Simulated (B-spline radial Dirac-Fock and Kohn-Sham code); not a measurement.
The computed values come from a radial B-spline solver: multi-electron Dirac-Fock with separately optimised hole states, Breit and Lamb-shift corrections added in first order. Electron correlation is not included.

Question: Identify the element and charge state from the binding energies below (tabulated ground configuration; the least bound level is included).

| level | binding energy (eV) |
| --- | --- |
| 1s | 181465.8 |
| 2s | 42940.8 |
| 2p3/2 | 33123.1 |
| 3s | 16582.4 |
| 3p1/2 | 16173.2 |
| 3p3/2 | 13814.5 |
| 3d | 13101.2 |

Answer: Hs⁸⁸⁺: Z = 108 with 20 electrons, [Ar] 3d2. The hydrogen-like estimate √(E/Ry) = 115.5 for the K level lies 7.5 above Z (screening lowers it, relativity raises it); the outermost level, at 13101.2 eV, fixes the charge.
